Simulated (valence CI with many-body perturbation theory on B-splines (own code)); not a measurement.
The numbers below are computed, except where a source is named.
# From CI to CI+MBPT in Lr⁶⁴⁺

Method: relativistic CI+MBPT: three valence electrons over a frozen Dirac-Fock core [Kr], radial functions for each j: 9 s, 9 p, 10 d, 8 f, 5 g, 3 h, 1 i, with the one-electron correlation potential Σ1 (screened to all orders), the two-electron term Σ2, the three-electron term Σ3, Breit, model QED; selected single and double excitations, second order for the rest (own B-spline code, finite nucleus).

No measured spectrum was set against this ion. As an estimate, large intervals hold to a few tenths of a per cent, small ones and those within an open d or f shell to about a per cent. The list stops below the first excitations out of the core. Only levels of the ground parity were solved; by the run's estimate the other parity begins above the list, which can be wrong where configurations are misplaced.

Each rung adds one term. CI alone is the Dirac-Coulomb CI over the frozen core; QED comes last and gives the full result, which names the levels. Energies are above (4d3/2^3) J=3/2 on the same rung, in cm⁻¹.

Levels are named by their leading jj configuration (3d3/2^4 stands for four electrons in 3d with j = 3/2), which in mixed levels can hold well under half, so a name can repeat and another be missing. Letters in brackets count levels of one name in rising energy.

| Level | CI alone |
| --- | --- |
| (4d3/2^2 4d5/2) J=5/2 [a] | 811793 |
| (4d3/2^2 4d5/2) J=3/2 | 838009 |
| (4d3/2^2 4d5/2) J=9/2 | 870542 |
| (4d3/2^2 4d5/2) J=7/2 | 872018 |
| (4d3/2^2 4d5/2) J=1/2 | 867682 |
| (4d3/2^2 4d5/2) J=5/2 [b] | 992961 |
| (4d3/2 4d5/2^2) J=7/2 [a] | 1667250 |
| (4d3/2 4d5/2^2) J=9/2 | 1698970 |
| (4d3/2 4d5/2^2) J=3/2 | 1713860 |
| (4d3/2 4d5/2^2) J=1/2 | 1730550 |
| (4d3/2 4d5/2^2) J=5/2 [a] | 1733080 |
| (4d3/2 4d5/2^2) J=11/2 | 1750520 |
| (4d3/2 4d5/2^2) J=7/2 [b] | 1788590 |
| (4d3/2 4d5/2^2) J=5/2 [b] | 1789870 |

(1) What do these energies become with core correlation, Breit and QED?

(2) How does the ionisation energy move along the ladder, and which term matters most?

## Answers

(1) (4d3/2^2 4d5/2) J=5/2 [a] 803438 (-8355); (4d3/2^2 4d5/2) J=3/2 830137 (-7872); (4d3/2^2 4d5/2) J=9/2 855117 (-15425); (4d3/2^2 4d5/2) J=7/2 858443 (-13575); (4d3/2^2 4d5/2) J=1/2 858809 (-8872); (4d3/2^2 4d5/2) J=5/2 [b] 981363 (-11598); (4d3/2 4d5/2^2) J=7/2 [a] 1649960 (-17284); (4d3/2 4d5/2^2) J=9/2 1677910 (-21064); (4d3/2 4d5/2^2) J=3/2 1698780 (-15086); (4d3/2 4d5/2^2) J=1/2 1714660 (-15893); (4d3/2 4d5/2^2) J=5/2 [a] 1714850 (-18229); (4d3/2 4d5/2^2) J=11/2 1724690 (-25828); (4d3/2 4d5/2^2) J=7/2 [b] 1766200 (-22396); (4d3/2 4d5/2^2) J=5/2 [b] 1769450 (-20421).

(2) CI alone 4448.6, + Σ1 4451.9, + Σ2 4454.0, + Σ3 4454.0, + Breit 4449.2, + QED 4449.5 eV. The largest step is Breit, -4.7 eV. NIST lists 4448 ± 24 eV (theoretical).

Run time: the run behind this took 47 s (wall time) on one thread of Arm Neoverse V2. The host was shared with other jobs.
